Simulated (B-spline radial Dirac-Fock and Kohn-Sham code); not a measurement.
# How the binding energies of Rn⁵⁰⁺ add up

System: Rn⁵⁰⁺, configuration [Ar] 3d10 4s2 4p6; nuclear rms radius 5.6915 fm (A = 222).

Input file task.json (cfg lists n, l and occupation; rrms is the nuclear radius in fm):

```json
{"items": [{
  "Z": 86,
  "q": 50,
  "cfg": [[1, 0, 2], [2, 0, 2], [2, 1, 6], [3, 0, 2], [3, 1, 6], [3, 2, 10], [4, 0, 2], [4, 1, 6]],
  "A": 222,
  "rrms": 5.6915,
  "do": ["binding"]
}]}
```

Launch: `python xray_run.py task.json out`

These are calculated numbers from a B-spline atomic structure program; the model is Dirac-Fock ΔSCF + Breit + QED. The model has no electron correlation. Energies are counted from the vacuum level.

All terms are in eV, carry their sign (relaxation lowers the binding energy) and add up to the binding energy; ⟨r⟩ is the mean radius of the orbital in the initial state.

```tsv
subshell	−ε (Koopmans)	relaxation	Breit	self-energy	vacuum polarisation	binding energy	⟨r⟩ (bohr)
K (1s)	101713.9	-62.36	-383.11	-261.11	59.32	101066.6	0.015
L1 (2s)	20824.0	-24.54	-47.00	-40.90	8.85	20720.4	0.062
L2 (2p1/2)	20107.8	-29.45	-76.12	-2.33	0.78	20000.7	0.051
L3 (2p3/2)	17349.2	-24.97	-43.14	-3.57	-0.29	17277.2	0.060
M1 (3s)	7059.4	-5.58	-10.04	-9.86	2.10	7036.1	0.160
M2 (3p1/2)	6743.8	-6.44	-16.21	-0.80	0.20	6720.6	0.151
M3 (3p3/2)	6090.7	-5.25	-8.87	-0.97	-0.09	6075.5	0.167
M4 (3d3/2)	5593.2	-7.12	-7.47	0.66	-0.10	5579.1	0.144
M5 (3d5/2)	5456.6	-6.60	-5.09	0.31	-0.09	5445.2	0.149
N1 (4s)	3311.0	-0.71	-3.25	-3.19	0.68	3304.5	0.323
N2 (4p1/2)	3160.5	-0.83	-5.12	-0.25	0.07	3154.4	0.319
N3 (4p3/2)	2947.8	-0.67	-2.78	-0.31	-0.03	2944.0	0.342
```

For the deepest level, K (1s), the Breit terms make up -0.379 % of the binding energy, QED -0.200 % and orbital relaxation -0.062 %.

Spin-orbit splittings: 2p 2723.5 eV, 3p 645.1 eV, 3d 134.0 eV, 4p 210.4 eV.

Going to the tabulated ground configuration of the next ion removes an electron from N3 (4p3/2), computed at 2944.0 eV. NIST lists 2944 ± 4 eV as the ionisation energy of this species (theoretical), +0.05 eV from the computed value, within the stated uncertainty.
